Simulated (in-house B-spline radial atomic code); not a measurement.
**At²⁺: [Xe] 4f14 5d10 6s1 6p3 7f1 (an excited or competing configuration)**

Computed with a B-spline radial code for spherical atoms: Dirac-Hartree-Fock, average of configuration, Fermi nucleus of rms radius 5.53912 fm.

Effective charges: Z_r = [3n² - l(l+1)]/(2<r>) from the radius, Z_e = n√(-2ε) from the energy, and Slater's rules. Values are occupation-weighted means over j. An effective charge above Z reflects the relativistic contraction of the inner shells.

```json
{"shell": "1s", "electrons": "2", "ε (eV)": "-96414", "<r> (bohr)": "0.01529", "Z_r": "98.11", "Z_e": "84.18", "Slater": "84.70"}
{"shell": "2s", "electrons": "2", "ε (eV)": "-17658", "<r> (bohr)": "0.06356", "Z_r": "94.40", "Z_e": "72.05", "Slater": "80.85"}
{"shell": "2p", "electrons": "6", "ε (eV)": "-15216", "<r> (bohr)": "0.0582", "Z_r": "85.91", "Z_e": "66.88", "Slater": "80.85"}
{"shell": "3s", "electrons": "2", "ε (eV)": "-4405.7", "<r> (bohr)": "0.1651", "Z_r": "81.79", "Z_e": "53.98", "Slater": "73.75"}
{"shell": "3p", "electrons": "6", "ε (eV)": "-3691.8", "<r> (bohr)": "0.1671", "Z_r": "74.81", "Z_e": "49.42", "Slater": "73.75"}
{"shell": "3d", "electrons": "10", "ε (eV)": "-2907.5", "<r> (bohr)": "0.1529", "Z_r": "68.66", "Z_e": "43.86", "Slater": "63.85"}
{"shell": "4s", "electrons": "2", "ε (eV)": "-1101.3", "<r> (bohr)": "0.3629", "Z_r": "66.13", "Z_e": "35.99", "Slater": "57.25"}
{"shell": "4p", "electrons": "6", "ε (eV)": "-860.67", "<r> (bohr)": "0.3857", "Z_r": "59.64", "Z_e": "31.81", "Slater": "57.25"}
{"shell": "4d", "electrons": "10", "ε (eV)": "-565.84", "<r> (bohr)": "0.4053", "Z_r": "51.81", "Z_e": "25.80", "Slater": "45.85"}
{"shell": "4f", "electrons": "14", "ε (eV)": "-252.29", "<r> (bohr)": "0.4169", "Z_r": "43.18", "Z_e": "17.22", "Slater": "34.45"}
{"shell": "5s", "electrons": "2", "ε (eV)": "-241.61", "<r> (bohr)": "0.7972", "Z_r": "47.04", "Z_e": "21.07", "Slater": "27.35"}
{"shell": "5p", "electrons": "6", "ε (eV)": "-168.92", "<r> (bohr)": "0.8949", "Z_r": "40.79", "Z_e": "17.62", "Slater": "27.35"}
{"shell": "5d", "electrons": "10", "ε (eV)": "-78.277", "<r> (bohr)": "1.107", "Z_r": "31.17", "Z_e": "11.99", "Slater": "13.85"}
{"shell": "6s", "electrons": "1", "ε (eV)": "-51.35", "<r> (bohr)": "1.873", "Z_r": "28.82", "Z_e": "11.66", "Slater": "8.65"}
{"shell": "6p", "electrons": "3", "ε (eV)": "-34.126", "<r> (bohr)": "2.273", "Z_r": "23.32", "Z_e": "9.50", "Slater": "8.65"}
{"shell": "7f", "electrons": "1", "ε (eV)": "-3.9234", "<r> (bohr)": "13.27", "Z_r": "5.09", "Z_e": "3.76", "Slater": "3.00"}
```

The least bound orbital is 7f7/2 at -3.922 eV, and it is also the most diffuse (<r> = 13.28 bohr).

Spin-orbit splittings of the orbital energies (j = l + 1/2 above j = l - 1/2 when positive): 2p 2604 eV, 3p 594 eV, 3d 123.8 eV, 4p 150.3 eV, 4d 28.3 eV, 4f 6.68 eV, 5p 30.66 eV, 5d 4.205 eV, 6p 4.263 eV, 7f 0.002168 eV.

For the 1s electron the small component carries 10.6 % of the norm, the zero-frequency Breit interaction raises the level by 388.3 eV, self-energy by 255.9 eV, and vacuum polarisation lowers it by 57.18 eV.

The run behind this needed 2 s (wall time) on one thread (processor not recorded).
